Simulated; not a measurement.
Cm I, configuration [Rn] 5f7 6d1 7s2. All-electron calculation, scalar-relativistic Kohn-Sham, LDA (Slater exchange, Perdew-Wang correlation), spin-polarised, spherical densities, point nucleus; open shells are filled with parallel spins first (spin-orbit coupling, left out, can overturn this in heavy ions). Program: a radial shooting solver on a logarithmic mesh with Libxc functionals.

Normalised radial functions P(r) = r R(r), r in bohr:

r            6p up    7s up    6d up
0.0009955   0.0026   0.0251   0.0000
0.001371    0.0043   0.0301   0.0000
0.001888    0.0071   0.0353   0.0000
0.0026      0.0117   0.0403   0.0001
0.003609    0.0194   0.0441   0.0002
0.004971    0.0312   0.0450   0.0005
0.006845    0.0492   0.0408   0.0012
0.009427    0.0750   0.0290   0.0028
0.01298     0.1087   0.0076   0.0062
0.01788     0.1456  -0.0222   0.0131
0.02462     0.1717  -0.0526   0.0264
0.0339      0.1605  -0.0669   0.0492
0.04669     0.0811  -0.0442   0.0820
0.0643     -0.0694   0.0202   0.1154
0.08926    -0.2175   0.0865   0.1220
0.1229     -0.1974   0.0707   0.0632
0.1693      0.0601  -0.0465  -0.0631
0.2331      0.3194  -0.1294  -0.1686
0.321       0.1804  -0.0191  -0.1158
0.4421     -0.3014   0.1650   0.1023
0.6088     -0.4644   0.1099   0.2670
0.8384      0.0592  -0.1711   0.1514
1.155       0.7323  -0.2755  -0.1901
1.59        0.9035  -0.0042  -0.5021
2.19        0.6018   0.3947  -0.6155
3.04        0.2369   0.5940  -0.5387
4.186       0.0557   0.5022  -0.3724
5.765       0.0067   0.2733  -0.2005
7.939       0.0003   0.0910  -0.0781
10.93       0.0000   0.0166  -0.0200

6p up: eigenvalue -27.079 eV, 4 radial nodes at r = 0.0562, 0.159, 0.365, 0.817 bohr, <r> = 1.67 bohr, 90 % of the charge inside 2.42 bohr. 7s up: eigenvalue -4.962 eV, 6 radial nodes at r = 0.0142, 0.0590, 0.152, 0.331, 0.696, 1.60 bohr, <r> = 3.73 bohr, 90 % of the charge inside 5.47 bohr. 6d up: eigenvalue -2.595 eV, 3 radial nodes at r = 0.146, 0.386, 0.979 bohr, <r> = 3.04 bohr, 90 % of the charge inside 4.86 bohr.

The calculation behind this took 0.5 s on one thread of Arm Neoverse N1. The host was shared with other jobs.
